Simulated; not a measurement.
Reaction (ligand exchange at a B–O bond): `BO[SiH](O)[SiH3]` + ethanol → `BOCC` + `O[SiH](O)[SiH3]`

Isolated molecules relaxed with PBE0-D4/def2-TZVP; ΔE leaves out vibrations. CCSD(T)/CBS adds triple-zeta CCSD(T) − MP2 to the extrapolated MP2 energy (def2 sets, frozen cores). This one scheme is used for every species. DFT in def2-TZVPP. One conformer a species, not always the lowest.

```csv
species,PBE energy (Eh)
`BO[SiH](O)[SiH3]`,-758.18467
`CCO`,-154.90823
`BOCC`,-180.34943
`O[SiH](O)[SiH3]`,-732.75109
```

(1) Work out ΔE.

Largest T1 diagnostic among the species: 0.014.

## Answers

(1) ΔE = (-180.34943) + (-732.75109) − (-758.18467) − (-154.90823) = -0.00762 Eh = -4.8 kcal/mol. CCSD(T)/CBS gives -3.4 kcal/mol.

In def2-TZVPP, CCSD(T) changes the Hartree–Fock value by −1.3 kcal/mol (the triples alone add −0.3 kcal/mol) and MP2 changes it by −1.6 kcal/mol. From PBE to PBE0 (25 % exact exchange), in def2-TZVPP and without D4, ΔE moves by +0.8 kcal/mol.

Wall times of runs on species here: PBE0-D4/def2-TZVP vibrational analysis (3 runs), 63 to 76 s each. They ran on 2 to 4 threads of AMD EPYC 7R13 or Arm Neoverse V1 (where recorded), plus one NVIDIA H100 GPU for one of the runs. Some shared hosts and GPUs; development build.
